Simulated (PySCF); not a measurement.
Field gradients at the hydrogen positions

Species: C7H13P.
Atom-mapped SMILES: `[CH2:1]=[C:2]([CH3:3])[P:4]([CH3:5])[CH:6]1[CH2:7][CH2:8]1` (hydrogens: H9, H10 on C1; H11, H12, H13 on C3; H14, H15, H16 on C5; H17 on C6; H18, H19 on C7; H20, H21 on C8)

Cartesian coordinates in Å at the GFN2-xTB level; atoms count from 1:
```
atom  x, y, z in Å
C1    -2.531    0.862   -0.025
C2    -1.576   -0.054    0.055
C3    -1.721   -1.420   -0.543
P4    -0.037    0.164    1.033
C5     0.125    2.007    1.057
C6     1.166   -0.142   -0.330
C7     1.824   -1.486   -0.434
C8     2.609   -0.312    0.047
H9    -2.450    1.833    0.429
H10   -3.450    0.667   -0.557
H11   -0.979   -1.574   -1.326
H12   -2.713   -1.558   -0.968
H13   -1.554   -2.178    0.222
H14    1.139    2.248    1.374
H15   -0.569    2.428    1.782
H16   -0.060    2.434    0.073
H17    0.951    0.385   -1.256
H18    1.553   -2.241    0.290
H19    2.033   -1.882   -1.417
H20    3.363    0.109   -0.602
H21    2.868   -0.273    1.095
```

Level: PBE0/pcSseg-1 (PySCF, non-relativistic); Q(2H) = 0.00286 b; rigid geometry, the same for H and D, with no vibrational averaging.

Problem. Rank these positions by the coupling χzz of a deuteron there, largest first.
A. H14 (methyl hydrogen)
B. H9 (vinylic hydrogen)
C. H20 (methylene hydrogen)

Solution. B (228 kHz), C (223 kHz), A (212 kHz).

Problem. What are Vzz, η and χzz (234.96 MHz × Q × Vzz) at all hydrogens?

Solution. 
```tsv
atom	bonded to	bond length (Å)	Vzz (au)	η	χzz (kHz)
H9	C1	1.076	0.3393	0.06	228
H10	C1	1.080	0.3335	0.06	224
H11	C3	1.089	0.3106	0.03	209
H12	C3	1.088	0.3141	0.03	211
H13	C3	1.090	0.3095	0.03	208
H14	C5	1.089	0.3153	0.01	212
H15	C5	1.088	0.3175	0.00	213
H16	C5	1.089	0.3140	0.01	211
H17	C6	1.087	0.3185	0.07	214
H18	C7	1.080	0.3286	0.07	221
H19	C7	1.081	0.3307	0.07	222
H20	C8	1.080	0.3316	0.07	223
H21	C8	1.081	0.3283	0.07	221
```

Problem. How does χzz go with the bond length over the 13 C–H bonds?

Solution. A straight-line fit has a slope of -13.3 kHz for each 0.01 Å, with a correlation coefficient of -0.99, over lengths from 1.076 to 1.090 Å. The longer bonds have the smaller couplings here.

Problem. Give the 2H NMR doublet splittings at H16 for a magnetic field along the z, y and x axes of the gradient: 3χ/2, 3χ(1 + η)/4, 3χ(1 − η)/4.

Solution. With |χ| = 211.0 kHz and η = 0.006: 317, 159 and 157 kHz, to first order and without motion.

Geometry: GFN2-xTB, one conformer, isolated molecule. GFN2-xTB bond lengths can be off by several hundredths of an ångström, more for odd bonds, and the gradients follow them. With a basis this small, the couplings can be 20 % off.

Cost: the PBE0/pcSseg-1 NMR shielding run behind this (21 atoms in its input) took 1.7 min on one thread (processor not recorded).
